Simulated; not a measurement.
Reactions of C2H8BNS (`CCB(N)S`).

Gas-phase electronic energies from the program, PBE0-D4/def2-TZVP geometries. CCSD(T)/CBS is the MP2 limit (def2-TZVPP, def2-QZVPP) plus CCSD(T) − MP2 in def2-TZVPP, frozen cores. This one scheme is used for every species. Functionals use def2-TZVPP. def2 core potentials past Kr. For Br, In, Sn outer-core shells are correlated without core-valence functions, which leaves a few kJ/mol of doubt a bond. Scalar relativity is left out up to krypton. One conformer a species, not always the lowest.

```csv
reaction,revPBE-D4 (eV),CCSD(T)/CBS(def2) (eV)
`CCB(N)S` + `CCCCC` → `CCCCCCC` + `NBS`,0.38,0.36
`CCB(N)S` + `[OH][Al]([F])[Cl]` → `C[O][Al]([F])[Cl]` + `CB(N)S`,0.53,0.57
`CCB(N)S` + `CO[Si]Cl` → `CCB(S)Cl` + `CO[Si]N`,0.69,0.65
`CCB(N)S` + `[OH][InH2]` → `CC[O][InH2]` + `NBS`,0.87,0.90
`CCB(N)S` + `O[SiH2][SiH](O)F` → `C[Si@H](O)[Si@H](O)F` + `CB(N)S`,-0.58,-0.56
`CCB(N)S` + `C[SiH2]Br` → `CCB(S)Br` + `C[SiH2]N`,0.87,0.85
`CCB(N)S` + `[NH2][SnH3]` → `NBS` + `CC[NH][SnH3]`,0.70,0.71
```

Largest T1 diagnostic: 0.017, for `[OH][InH2]`.

Wall-clock times of runs on species here: PBE0-D4/def2-TZVP vibrational analysis (17 runs), 24 s to 5.3 min each. They ran on 2 to 4 threads of various AMD EPYC and Arm Neoverse processors (where recorded), plus one NVIDIA H100 GPU for one of the runs. Some shared hosts and GPUs; development build.
